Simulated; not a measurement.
Basis sets compared for InH2(iPr) (C₃H₉In). Charge 0, multiplicity 1. Geometry PBE-D4/def2-SVP. The program on 2 threads of Intel Xeon Platinum 8488C on a shared host; times are rough, and most runs start from earlier orbitals.

| atom | x (Å) | y (Å) | z (Å) |
| --- | --- | --- | --- |
| C1 | -0.2226 | -0.0162 | 0.4344 |
| C2 | -0.8348 | -1.2103 | -0.3039 |
| C3 | -0.6850 | 1.3213 | -0.1544 |
| In4 | 1.9921 | -0.1334 | 0.3792 |
| H5 | 3.0108 | -0.0836 | 1.8086 |
| H6 | 2.7497 | -0.2699 | -1.2034 |
| H7 | -0.5101 | -0.0603 | 1.5065 |
| H8 | -0.5667 | -2.1842 | 0.1573 |
| H9 | -0.5171 | -1.2486 | -1.3684 |
| H10 | -1.9486 | -1.1503 | -0.3061 |
| H11 | -1.7979 | 1.3946 | -0.1508 |
| H12 | -0.3043 | 2.1967 | 0.4132 |
| H13 | -0.3654 | 1.4443 | -1.2121 |

In the def2 sets In takes a core potential; there is no spin–orbit coupling. Another isomer (singlet) lies 0.62 eV lower at PBE0-D4/def2-TZVP; other spin states weren't run for this one.

Binding counts from free atoms (C triplet, In doublet, H doublet) in the same basis, without a counterpoise term.

```csv
level,functions,energy (Eh),HOMO (eV),LUMO (eV),binding per atom (eV),wall time
PBE-D4/def2-SVP,113,-309.5622,-5.61,-2.27,3.58,1.4 s
PBE0-D4/def2-SVP,113,-309.5911,-6.70,-1.54,3.55,1.6 s
```

Task: Estimate the rows for PBE-D4/def2-TZVP (with forces), PBE0-D4/def2-TZVP.

Result: 
```tsv
level	functions	energy (Eh)	HOMO (eV)	LUMO (eV)	binding per atom (eV)	wall time
PBE-D4/def2-TZVP (with forces)	197	-309.7018	-5.66	-2.32	3.56	2.8 s
PBE0-D4/def2-TZVP	197	-309.7251	-6.72	-1.59	3.53	3.1 s
```
